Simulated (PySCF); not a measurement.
How methods differ on the ionisation energy of Bk⁶²⁺

Bk⁶²⁺ [Ar] 3d10 4s2 4p5 (2P) → Bk⁶³⁺ [Ar] 3d10 4s2 4p4 (3P), as a difference of total energies. Calculation: PySCF 2.14, in an even-tempered Gaussian basis (18 s from 9.8 bohr⁻², ratio 2.5; 14 p from 13 bohr⁻², ratio 2.5; 8 d from 23 bohr⁻², ratio 2.5; 4 f from 63 bohr⁻², ratio 2.7; 4 g from 95 bohr⁻², ratio 2.7); the spin-free X2C one-electron Hamiltonian (Gaussian nucleus). Correlated levels: outer shells: [Ne] frozen; virtual orbitals above 40 to 60 times the deepest correlated orbital energy dropped. The calculations carry no spin-orbit coupling.

| method | ionisation energy (eV) |
| --- | --- |
| UHF | 4395.3 |
| LDA | 4398.4 |
| PBE | 4397.6 |
| PBE0 | 4397.5 |
| r2SCAN | 4397.7 |
| PW91 | 4398.4 |
| M06-2X | 4397.2 |
| MP2 (outer shells) | 4397.0 |
| SCS-MP2 (outer shells) | 4396.8 |

Spin-orbit coupling is strong in these open shells (close to jj coupling). The scalar numbers leave it out and a first-order estimate fails, so it can dominate the gap to the real levels.

Breit and QED terms and the two-electron picture change are absent.

For comparison: 4281 ± 15 eV (theoretical estimate listed by NIST; NIST Atomic Spectra Database, ionization energies).
